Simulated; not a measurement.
Species: the ytterbium ion Yb+. Configuration: [Xe] 4f14 6s1.

Method: non-relativistic Kohn-Sham, PBE, spin-unpolarised, spherical densities, point nucleus; relativity is left out, which matters for an element this heavy; computed with a radial shooting solver on a logarithmic mesh with Libxc functionals.

Energy parts (Ry):
part                       energy
total                 -26790.1356
kinetic                26782.7304
electron-nucleus      -63768.0407
Hartree                10754.3400
exchange-correlation    -559.1653

Orbitals (lengths in bohr, moments of r in powers of bohr):
| orbital | occ. | eigenvalue (Ry) | <r^4> |
|---|---|---|---|
| 1s | 2 | -4171.933 | 9.899e-07 |
| 2s | 2 | -676.8583 | 0.0001635 |
| 2p | 6 | -647.0119 | 0.0001034 |
| 3s | 2 | -151.5348 | 0.005840 |
| 3p | 6 | -137.9104 | 0.005260 |
| 3d | 10 | -112.5265 | 0.003653 |
| 4s | 2 | -29.17153 | 0.1428 |
| 4p | 6 | -23.63223 | 0.1611 |
| 4d | 10 | -13.63062 | 0.2209 |
| 4f | 14 | -1.02594 | 1.827 |
| 5s | 2 | -3.82998 | 5.850 |
| 5p | 6 | -2.39073 | 10.61 |
| 6s | 1 | -0.62734 | 410.1 |

The highest occupied level is 6s at -8.535 eV. Summed over all electrons, <r^2> = 53.63 bohr^2, which gives a Langevin (diamagnetic) susceptibility term of -42.5 x 10^-6 cm^3/mol. Virial ratio -V/T = 2.00028. The density falls to 0.001 e/bohr^3 at r = 4.44 bohr. The electron density at the nucleus is 2.45e+05 e/bohr^3. For comparison, the ionisation energy in NIST's Atomic Spectra Database is 12.179 eV (measured). In exact Kohn-Sham theory the highest level is minus the ionisation energy, but local and semilocal functionals leave it too shallow, through self-interaction and a potential that decays too fast; potentials with the right tail come closer.

Beside tabulated values, note that spin-unpolarised runs miss the spin-polarisation part of the exchange energy of open shells.

Cost: the run behind this needed 0.13 s on one thread (processor not recorded).
